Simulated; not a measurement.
Values are calculated unless marked as measured or tabulated.
Problem. Coulomb parameter of the 5f shell of the americium ion Am+ in the model configuration [Rn] 5f5 7s1 7p2, as a second difference U = [E(n + 1) + E(n - 1) - 2 E(n)] / (1)^2 with all orbitals relaxed. "Bare": the charge of the atom changes with n. "Screened": the 7p shell takes up the change at fixed total charge, which measures U(5f,5f) + U(7p,7p) - 2 U(5f,7p). Code: a radial shooting solver on a logarithmic mesh with Libxc functionals. Model: scalar-relativistic Kohn-Sham, PBEsol, spin-unpolarised, spherical densities, finite nucleus; Fermi nuclear charge, rms radius 5.9048 fm. Estimate both.

Solution. U(bare) = 12.981 eV, U(screened by 7p) = 5.845 eV, against the Slater integral F0(5f,5f) = 20.622 eV with frozen orbitals.

Timing: 5 timed runs behind this took 0.17 to 0.19 s of wall time each (median 0.18 s), on one thread (processor not recorded).
